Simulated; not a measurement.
Reactions of `C#CN(C)[SiH2]F`.

Computed with an electronic-structure code on PBE0-D4/def2-TZVP structures; ΔE is electronic, products minus reactants. CCSD(T)/CBS adds triple-zeta CCSD(T) − MP2 to the extrapolated MP2 energy (def2 sets, frozen cores). This one scheme is used for every species. DFT in def2-TZVPP. For Ge, Se outer-core shells are correlated without core-valence functions, which leaves a few kJ/mol of doubt a bond. Scalar relativity is left out up to krypton. Each species was taken in one conformer, which may not be the lowest.

```csv
reaction,MP2/CBS(def2) (eV),PBE0-D4 (eV),ωB97M-V (eV),CCSD(T)/CBS(def2) (eV)
`C#CN(C)[SiH2]F` + `N[SiH](O)O` → `O[SiH](O)N[SiH2]F` + `C#CNC`,-0.05,-0.11,-0.12,-0.08
`C#CN(C)[SiH2]F` + `OC[SeH]` → `F[SiH2]OC[SeH]` + `C#CNC`,-0.39,-0.38,-0.42,-0.40
`C#CN(C)[SiH2]F` + `BO` → `C#CBO` + `CN[SiH2]F`,-1.04,-0.96,-1.02,-1.06
`C#CN(C)[SiH2]F` + `CC(=O)O` → `CC(=O)O[SiH2]F` + `C#CNC`,-0.24,-0.24,-0.28,-0.27
`C#CN(C)[SiH2]F` + NH₃ → `N[SiH2]F` + `C#CNC`,0.04,-0.03,-0.03,0.02
`C#CN(C)[SiH2]F` + H₂O → `O[SiH2]F` + `C#CNC`,-0.36,-0.41,-0.44,-0.38
`C#CN(C)[SiH2]F` + `O[CH2][GeH3]` → `C#C[CH](O)[GeH3]` + `CN[SiH2]F`,-0.36,-0.29,-0.33,-0.36
`C#CN(C)[SiH2]F` + `C[SiH2]O` → `C[SiH2]O[SiH2]F` + `C#CNC`,-0.61,-0.62,-0.65,-0.63
```

Largest T1 diagnostic: 0.015, for `C#CBO`.

Wall times of runs on species here: PBE0-D4/def2-TZVP vibrational analysis (16 runs), 0.8 s to 4.9 min each. They ran on 2 to 4 threads of various AMD EPYC, Arm Neoverse and Intel Xeon processors (where recorded). Some shared hosts; development build.
